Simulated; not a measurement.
Level of theory: SC-NEVPT2@CASSCF(2e,2o)/cc-pVTZ // PBE0-D3(BJ)/def2-TZVP run with an electronic-structure code, no orbitals frozen. The molecule is aminogermylene, H2N–GeH, in its triplet state (the ground state is a singlet).

Input:
```yaml
crystal:
  periodic: [false, false, false]
  atoms:
    - { symbol: N, position_ang: [-0.673166, 0.09854, -0.145544] }
    - { symbol: Ge, position_ang: [0.988831, -0.31531, 0.54626] }
    - { symbol: H, position_ang: [-1.211129, 0.781421, 0.370969] }
    - { symbol: H, position_ang: [-1.26322, -0.687655, -0.382714] }
    - { symbol: H, position_ang: [2.158684, 0.123005, -0.388971] }
basis:
  gaussian: { orbitals: cc-pVTZ }
correlation:
  method: sc_nevpt2
  active_space: { window: { electrons: 2, orbitals: 2 } }
magnetization:
  spin_polarized: false
  initial_magnetization: 2
```

Output:

```
WARN dft: RAYON_NUM_THREADS=2 ignored (pool sized by the plan → 2); use --threads N
Functional definition: HF
691 factors; integrals over basis functions are off by at most 7.0e-4 eV
mean field evaluation 1: about -58000.4102 eV, gradient 3.0e1 eV
mean field evaluation 2: about -58000.4175 eV, gradient 3.0e1 eV
mean field evaluation 4: about -58002.7474 eV, gradient 3.9e0 eV
mean field evaluation 8: about -58002.8728 eV, gradient 2.2e-1 eV
mean field evaluation 16: about -58001.9105 eV, gradient 9.8e0 eV
mean field -58002.87325160 eV, -2131.5662762367 hartree, gradient 8.5e-7 eV, S^2 2.000000; 2 other end points of the search recorded, 0 dependent functions left out
reference -58002.87325160 eV, -2131.5662762367 hartree; 22, 20 occupied and 93, 95 virtual orbitals, 691 factors
state -58002.87325160 eV, -2131.5662762367 hartree
state -58002.87325160 eV, -2131.5662762367 hartree; corrected -58013.17091647 eV, -2131.9447084409 hartree
Total energy: -58013.17091647 eV, -2131.9447084409 hartree
```
